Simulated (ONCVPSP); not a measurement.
**oxygen (O): ONCV pseudisation with PBE, fully relativistic reference atom.**

| Quantity | Value |
| --- | --- |
| Element | O (Z = 8) |
| Generator | ONCVPSP 4.0.1 |
| Type | optimised norm-conserving Vanderbilt (ONCV) |
| Functional | PBE |
| Relativity | fully relativistic |
| Frozen core | [He] |
| Valence charge | 6 |
| Reference configuration | 2s2 2p4 |
| Partial waves | 2s: rc 0.65 bohr, ncon 4, nbas 7, qcut 12.9 1/bohr, 1 projector; 2p: rc 1.55 bohr, ncon 4, nbas 8, qcut 9.2 1/bohr, 2 projectors, debl 1.6 Ha; d scattering state at 0.02 Ha: rc 1.40 bohr, ncon 3, nbas 7, qcut 6 1/bohr, 1 projector |
| Local potential | polynomial inside 0.45 bohr (lpopt 5, dvloc0 0 Ha) |
| Core correction | Teter function, fcfact 4.75, rcfact 1.3 |

Open shells are filled in proportion to 2j + 1.

All-electron outer shells of the reference configuration (PBE, scalar-relativistic, ld1.x):

```
shell  level (eV)  outermost node (bohr)  outermost maximum (bohr)
   1s     -514.70                      –                      0.13
   2s      -23.96                   0.28                      0.87
   2p       -9.03                      –                      0.82
```

Problem. Estimate the cutoffs (Ha) at which the residual kinetic energy of the hardest occupied pseudo-wave falls to 1 and 0.1 mHa per electron.

Solution. 43 Ha and 236 Ha.

Problem. What does a ghost test show?

Solution. No bound ghost flagged; GHOST(+) flagged for d5/2 at 19.7 eV, d3/2 at 27.3 eV.

Problem. Which valence shell sets the plane-wave cutoff?

Solution. 2s: 43 Ha for 1 mHa per electron, against 29 Ha for 2p.

Problem. Tests: 2s2 2p3; 2s2 2p2; 2s2 2p1; 2s2 2p0. Which has the largest error in its energy relative to the reference configuration, and how large is it?

Solution. 2s2 2p0, with +2640 meV (all-electron minus pseudo) on +180.79 eV.

Timing: the ONCVPSP run behind this took 3.3 s of wall time on one thread (processor not recorded).
